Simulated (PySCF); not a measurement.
B(F)3(NH3) (BF3H3N), SMILES FB(F)F.N (of its parts, which are bonded in the computed structure), neutral, multiplicity 1. Atoms are numbered in the order given.

```xyz
8

B      0.0000     0.0000     0.2141
F      1.1486     0.6631     0.5412
F      0.0000    -1.3263     0.5412
F     -1.1486     0.6631     0.5412
N      0.0000     0.0000    -1.4624
H     -0.8293    -0.4788    -1.8154
H      0.8293    -0.4788    -1.8154
H      0.0000     0.9576    -1.8154
```

Coordinates come from a PBE0-D3(BJ)/def2-SVP optimisation. The isomer is the one that the SMILES or the coordinates give; other isomers of the formula were not compared.

Calculation: CAM-B3LYP/def2-TZVP in PySCF.

ESP charges are fitted to the potential on shells at 1.4 to 2.0 van der Waals radii. Atomic charges (e):

```
atom  Löwdin  ESP fit  meta-Löwdin  Mulliken
----  ------  -------  -----------  --------
B1         …     1.00         0.69      0.55
F2         …    -0.43        -0.38     -0.31
F3         …    -0.43        -0.38     -0.31
F4         …    -0.43        -0.38     -0.31
N5         …    -0.89        -0.37     -0.46
H6         …     0.39         0.27      0.28
H7         …     0.39         0.27      0.28
H8         …     0.39         0.27      0.28
```

Question: Fill in the missing entries. (The exact figures need the calculation; the answer reports its results.)

Answer: 
- B1, Löwdin: -1.44
- F2, Löwdin: 0.24
- F3, Löwdin: 0.24
- F4, Löwdin: 0.24
- N5, Löwdin: 0.11
- H6, Löwdin: 0.20
- H7, Löwdin: 0.20
- H8, Löwdin: 0.20

Computed Mayer and Wiberg (Löwdin basis) orders of the bonds:
```tsv
bond	Mayer	Wiberg
B1–F2	1.08	1.95
B1–F3	1.08	1.95
B1–F4	1.08	1.95
B1–N5	0.64	0.99
N5–H6	0.91	0.91
N5–H7	0.91	0.91
N5–H8	0.91	0.91
```
